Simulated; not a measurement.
Start from `Cl[Si](Cl)(Cl)I` and change one atom or group to get `C[Si](Cl)(Cl)I`.

PBE0-D4/def2-TZVP geometries, multiplicity 1.

Elements past krypton have def2 core potentials.

| property | `Cl[Si](Cl)(Cl)I` |
| --- | --- |
| HOMO energy (ωB97M-V/def2-TZVPP) / eV | -10.37 |
| size of the dipole moment (ωB97M-V/def2-TZVPP) / D | 0.38 |
| HOMO–LUMO gap (PBE/def2-TZVPP) / eV | 4.74 |
| ideal-gas entropy at 298 K and 1 bar (rigid rotor, harmonic PBE0-D4/def2-TZVP) / J/(mol·K) | 364 |
| size of the dipole moment (B3LYP/def2-TZVPP) / D | 0.45 |
| HOMO–LUMO gap (ωB97M-V/def2-TZVPP) / eV | 10.86 |

Q: Give the same properties after the change, and the shifts. (An estimate is asked.)

A: The calculation gave: 
```tsv
property	`C[Si](Cl)(Cl)I`	shift
HOMO energy (ωB97M-V/def2-TZVPP) / eV	-10.06	0.31
size of the dipole moment (ωB97M-V/def2-TZVPP) / D	1.82	1.44
HOMO–LUMO gap (PBE/def2-TZVPP) / eV	5.06	0.32
ideal-gas entropy at 298 K and 1 bar (rigid rotor, harmonic PBE0-D4/def2-TZVP) / J/(mol·K)	379	15
size of the dipole moment (B3LYP/def2-TZVPP) / D	1.81	1.36
HOMO–LUMO gap (ωB97M-V/def2-TZVPP) / eV	11.14	0.28
```

With PBE0 the HOMO rises by 0.32 eV and the LUMO rises by 0.63 eV, so the gap widens by about 0.31 eV. PBE moves the HOMO by 0.30 eV and ωB97M-V by 0.31 eV. The zero-point energy changes by 92.4 kJ/mol with +9 modes. Dipoles are sizes alone; their direction can turn.

B3LYP here is the variant with VWN-RPA as its local correlation; programs differ in this.

Spin–orbit coupling is left out; it splits and shifts lone-pair levels of the heavy atoms by tenths of an eV.

Positive LUMOs are unbound, so they and the gaps depend on the basis.

Wall times of runs on species here (5 to 8 atoms): PBE0-D4/def2-TZVPP single point (2 runs), 1.3 to 3.7 s each; B97M-V/def2-TZVPP single point (2 runs), 2.3 to 5 s each; wB97M-V/def2-TZVPP single point (2 runs), 3.8 to 7.5 s each; PBE0-D4/def2-TZVP relaxation (2 runs), 9 to 20 s each; PBE0-D4/def2-TZVP vibrational analysis (2 runs), 22 to 96 s each. They ran on 4 threads of AMD EPYC 9R45 or Intel Xeon Platinum 8581C. The hosts were shared, so the times are rough. The program was a development build.
